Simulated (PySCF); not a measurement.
Al(H)2(OH)(HOMe) (CH7AlO2), SMILES CO.[AlH2][OH] (of its parts, which are bonded in the computed structure), neutral, multiplicity 1. Atoms are numbered in the order given.

```xyz
11

Al    -1.0804    -0.0065    -0.4327
H     -2.2443    -0.3429     0.6064
H     -1.1155    -0.6598    -1.8907
O     -0.3264     1.5568    -0.2650
H     -0.7529     2.2835     0.1970
C      1.6768    -0.4477     0.8031
O      0.5143    -1.0357     0.1886
H      1.9352    -0.9978     1.7200
H      1.4020     0.5906     1.0207
H      2.5221    -0.4524     0.0994
H      0.7336    -1.8188    -0.3348
```

Geometry: B3LYP-D3(BJ)/def2-SVP. The structure was generated by enumeration; whether it is a known compound was not checked.

Calculation: TDA-B3LYP/def2-SVPD in PySCF.

Vertical excitations. The molecule is in vacuum.

```tsv
state	energy (eV)	λ (nm)	f	main pairs
S1	5.55	223	0.008	HOMO→LUMO 98 %
S2	6.19	200	0.005	HOMO→LUMO+1 95 %
S3	6.73	184	0.052	HOMO−1→LUMO 98 %
S4	6.98	178	0.005	HOMO−2→LUMO 91 %
S5	7.09	175	0.017	HOMO→LUMO+2 75 %
S6	7.16	173	0.029	HOMO−1→LUMO+1 64 %, HOMO→LUMO+2 17 %
S7	7.25	171	0.011	HOMO→LUMO+3 78 %, HOMO−1→LUMO+1 13 %
S8	7.36	169	0.064	HOMO→LUMO+4 89 %
S9	7.57	164	0.105	HOMO−2→LUMO+1 85 %
S10	7.80	159	0.099	HOMO→LUMO+5 91 %
T1	5.38	230	0	HOMO→LUMO 92 %
T2	5.96	208	0	HOMO→LUMO+1 85 %
T3	6.51	190	0	HOMO−1→LUMO 90 %
T4	6.75	184	0	HOMO→LUMO+3 42 %, HOMO→LUMO+4 23 %, HOMO−2→LUMO 10 %
```
Triplets are in the Tamm–Dancoff approximation.
